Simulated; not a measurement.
Reactions of CH6OSeSi, SMILES `CO[SiH2][SeH]`.

Isolated molecules relaxed with PBE0-D4/def2-TZVP; ΔE leaves out vibrations. CCSD(T)/CBS adds triple-zeta CCSD(T) − MP2 to the extrapolated MP2 energy (def2 sets, frozen cores). This one scheme is used for every species. DFT in def2-TZVPP. def2 core potentials past Kr. For Ga, In, Se outer-core shells are correlated without core-valence functions, which leaves a few kJ/mol of doubt a bond. Scalar relativity is left out up to krypton. Each species was taken in one conformer, which may not be the lowest.

```json
{"reaction": "`CO[SiH2][SeH]` + `CC[SiH3]` → `[SiH3]CC[SeH]` + `CO[SiH3]`", "CCSD(T)/CBS(def2) (kcal/mol)": "26.1"}
{"reaction": "`CO[SiH2][SeH]` + `CNC` → `CNC[SeH]` + `CO[SiH3]`", "CCSD(T)/CBS(def2) (kcal/mol)": "26.4"}
{"reaction": "`CO[SiH2][SeH]` + `CSCO` → `COCSC` + `O[SiH2][SeH]`", "CCSD(T)/CBS(def2) (kcal/mol)": "-4.3"}
{"reaction": "`CO[SiH2][SeH]` + `C[SiH2]N` → `C[SiH](N)[SeH]` + `CO[SiH3]`", "CCSD(T)/CBS(def2) (kcal/mol)": "-2.0"}
{"reaction": "`CO[SiH2][SeH]` + `P[SeH]` → `P[Se][SiH2][SeH]` + CH₃OH", "CCSD(T)/CBS(def2) (kcal/mol)": "?"}
{"reaction": "`CO[SiH2][SeH]` + `C#CO` → `OC#C[SeH]` + `CO[SiH3]`", "CCSD(T)/CBS(def2) (kcal/mol)": "?"}
{"reaction": "`CO[SiH2][SeH]` + `[SiH3]CS` → `SC[SiH2][SeH]` + `CO[SiH3]`", "CCSD(T)/CBS(def2) (kcal/mol)": "1.2"}
{"reaction": "`CO[SiH2][SeH]` + `[Cl][InH][Cl]` → `[Cl][In]([Cl])[SeH]` + `CO[SiH3]`", "CCSD(T)/CBS(def2) (kcal/mol)": "-9.9"}
{"reaction": "`CO[SiH2][SeH]` + `C[SiH3]` → `CO[SiH2]C[SiH3]` + H₂Se", "CCSD(T)/CBS(def2) (kcal/mol)": "13.4"}
{"reaction": "`CO[SiH2][SeH]` + `C[BH][GaH][CH3]` → `CO[SiH2][Se]C` + `[BH2][GaH][CH3]`", "CCSD(T)/CBS(def2) (kcal/mol)": "?"}
```

Q: Fill in the missing values. (An estimate is asked.)

A: the program gave: `CO[SiH2][SeH]` + `P[SeH]` → `P[Se][SiH2][SeH]` + CH₃OH: +5.6 kcal/mol; `CO[SiH2][SeH]` + `C#CO` → `OC#C[SeH]` + `CO[SiH3]`: +26.5 kcal/mol; `CO[SiH2][SeH]` + `C[BH][GaH][CH3]` → `CO[SiH2][Se]C` + `[BH2][GaH][CH3]`: +11.1 kcal/mol.

Largest T1 diagnostic: 0.013, for `C#CO`.

Wall times of runs on species here (3 to 15 atoms): PBE0-D4/def2-TZVPP single point (26 runs), 0.45 to 19 s each on 2 to 4 threads, plus one NVIDIA H100 GPU for 2 of the runs; PBE0-D4/def2-TZVP relaxation (26 runs), 2.9 s to 3.4 min each on 2 to 4 threads, plus one NVIDIA H100 GPU for 2 of the runs; CCSD(T)/def2-TZVPP single point (26 runs), 1.4 s to 7 min each on 2 to 4 threads, plus one NVIDIA H100 GPU for 3 of the runs; PBE0-D4/def2-TZVP vibrational analysis (20 runs), 4.5 s to 7.7 min each on 2 to 4 threads. They ran on various AMD EPYC, Arm Neoverse and Intel Xeon processors (where recorded). Some hosts and some GPUs were shared, and the program was a development build.
